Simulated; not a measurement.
Abridged output of a molecular run:

```
Functional definition: HF
1631 factors; integrals over basis functions are off by at most 8.9e-4 eV
mean field evaluation 1: about -17906.4066 eV, gradient 5.2e1 eV
mean field evaluation 2: about -17906.6896 eV, gradient 5.2e1 eV
mean field evaluation 4: about -17911.5181 eV, gradient 3.6e0 eV
mean field evaluation 8: about -17911.5777 eV, gradient 2.7e-1 eV
mean field -17911.57787287 eV, -658.2383459243 hartree, gradient 2.3e-6 eV, S^2 0.000000; 0 other end points of the search recorded, 0 dependent functions left out
10 core orbitals not correlated: weight in the atoms' cores, before any rotation towards them, 1.000 or more for the frozen orbitals, at most 0.000 for the correlated occupied ones
reference -17911.57787287 eV, -658.2383459243 hartree; 19, 19 occupied and 238, 238 virtual orbitals, 1631 factors
second order -33.44296878 eV of doubles, -0.00000000 eV of singles
cycle   1  -33.34536258 eV  change    9.8e-2 eV  update   1.1e-1
cycle   2  -34.03415931 eV  change   -6.9e-1 eV  update   3.1e-2
cycle   3  -34.19199136 eV  change   -1.6e-1 eV  update   1.6e-2
cycle   4  -34.17266616 eV  change    1.9e-2 eV  update   3.2e-3
cycle   5  -34.17107716 eV  change    1.6e-3 eV  update   1.4e-3
cycle   6  -34.17231721 eV  change   -1.2e-3 eV  update   4.2e-4
cycle   7  -34.17208799 eV  change    2.3e-4 eV  update   1.5e-4
cycle   8  -34.17197391 eV  change    1.1e-4 eV  update   4.3e-5
cycle   9  -34.17197975 eV  change   -5.8e-6 eV  update   1.6e-5
perturbative correction -1.13617098 eV, -0.0417535134 hartree
Total energy: -17946.88602359 eV, -659.5358965307 hartree
```

Its atoms:

Z-matrix (Å, degrees):
```
Si
F 1 1.601
O 1 1.643 2 105.3
N 1 1.682 2 115.1 3 116.3
H 1 1.472 2 106.0 3 -122.1
C 3 1.374 1 125.5 2 -36.2
H 4 1.005 1 122.1 2 88.0
H 4 1.006 1 123.2 2 -75.8
F 6 1.376 3 110.2 1 -70.4
H 6 1.095 3 111.9 1 48.6
H 6 1.092 3 108.4 1 172.1
```

Which basis set was used?
A. def2-TZVPP
B. cc-pV(D+d)Z
C. def2-SVPD
D. def2-TZVPPD

A. It gives 267 functions.

Write the keys of the input that set method, charge and spin (a neutral closed shell needs none for the last two).


```yaml
correlation: {method: ccsd_t}
```

Wall-clock time of a run on this molecule (11 atoms): CCSD(T)/def2-TZVPP single point, 5.3 min. It ran on 4 threads of Arm Neoverse V2. The host was shared with other jobs. The program was a development build.
